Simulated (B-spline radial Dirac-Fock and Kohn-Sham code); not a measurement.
# What relativity does to the binding energies of Fm¹⁶⁺

System: the Fm¹⁶⁺ ion, [Xe] 4f14 5d10 5f4 6s2.

Both columns are ΔSCF binding energies of the configuration average from a radial atomic solver: non-relativistic Hartree-Fock with a point nucleus, and Dirac-Fock with a finite nucleus and the Coulomb interaction alone, averaged over the two j levels with weights 2j+1.

```csv
shell,Hartree-Fock (eV),Dirac-Fock (eV),shift (eV),shift (%)
1s,120442.4,143251.6,+22809.27,+18.94
2s,21668.9,28070.3,+6401.36,+29.54
2p,21006.4,23232.8,+2226.40,+10.60
3s,5917.3,7588.3,+1670.98,+28.24
3p,5588.3,6234.2,+645.93,+11.56
3d,4980.4,4949.4,-31.03,-0.62
4s,1831.3,2304.3,+473.02,+25.83
4p,1673.5,1850.6,+177.13,+10.58
4d,1380.9,1369.3,-11.58,-0.84
4f,970.9,917.1,-53.81,-5.54
5s,656.3,785.2,+128.93,+19.65
5p,587.5,632.0,+44.44,+7.56
5d,463.8,458.3,-5.57,-1.20
5f,317.7,305.4,-12.38,-3.90
6s,294.8,334.9,+40.09,+13.60
```

Relativity binds 1s, 2s, 2p, 3s, 3p, 4s, 4p, 5s, 5p, 6s more strongly, among those listed most of all 2s in relative terms, and 3d, 4d, 4f, 5d, 5f more weakly, because the contracted s and p shells screen the nucleus better.

Values without a named source are computed, but for edge energies of neutral atoms, which are taken from tables.
